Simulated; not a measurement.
All-electron atom: Cf34+ in [Kr] 4d10 4f14 5s2 5p2 (the NIST ground configuration). All-electron calculation, scalar-relativistic Kohn-Sham, LDA (Slater exchange, VWN5 correlation), spin-polarised, spherical densities, finite nucleus; open shells are filled with parallel spins first (spin-orbit coupling, left out, can overturn this in heavy ions); Fermi nuclear charge, rms radius 5.84 fm (estimated from 0.836 A^(1/3) + 0.57 fm). Program: a radial shooting solver on a logarithmic mesh with Libxc functionals.

Unscreened Slater integrals over Kohn-Sham orbitals (hartree). They are taken over the spin-up orbitals. Empty in this configuration: 5d.

integral     value
F0(5p,5p)   1.5058
F2(5p,5p)  0.80837
F0(5p,5s)   1.5654
G1(5p,5s)   1.0338
F0(5p,4f)   1.8345
F2(5p,4f)  0.61420
G2(5p,4f)  0.18429
G4(5p,4f)  0.17506
F0(5p,4d)   1.8214
F2(5p,4d)  0.63402
G1(5p,4d)  0.17978
G3(5p,4d)  0.18453
F0(5p,5d)   1.4549
F2(5p,5d)  0.76845
G1(5p,5d)  0.97111
G3(5p,5d)  0.62095
F0(5s,5s)   1.6373
F0(5s,4f)   1.9589
G3(5s,4f)  0.22780
F0(5s,4d)   1.9436
G2(5s,4d)  0.23993
F0(5s,5d)   1.5062
G2(5s,5d)  0.71218
F0(4f,4f)   2.9695
F2(4f,4f)   1.5572
F4(4f,4f)   1.0119
F6(4f,4f)  0.73895
F0(4f,4d)   2.8678
F2(4f,4d)   1.4292
F4(4f,4d)  0.92746
G1(4f,4d)   1.5234
G3(4f,4d)   1.0295
G5(4f,4d)  0.74986
F0(4f,5d)   1.7485
F2(4f,5d)  0.55177
F4(4f,5d)  0.28523
G1(4f,5d)  0.15895
G3(4f,5d)  0.17324
G5(4f,5d)  0.14774
F0(4d,4d)   2.8183
F2(4d,4d)   1.4370
F4(4d,4d)  0.97298
F0(4d,5d)   1.7364
F2(4d,5d)  0.56871
F4(4d,5d)  0.29497
G0(4d,5d)  0.14161
G2(4d,5d)  0.17799
G4(4d,5d)  0.15367
F0(5d,5d)   1.4110
F2(5d,5d)  0.74427
F4(5d,5d)  0.51718

Derived for the open shells (J is the average intra-shell exchange parameter used in DFT+U). 5p: J = F2/5 = 0.1617 hartree.

Time and hardware: the run behind this needed 0.26 s of wall time on one thread (processor not recorded).
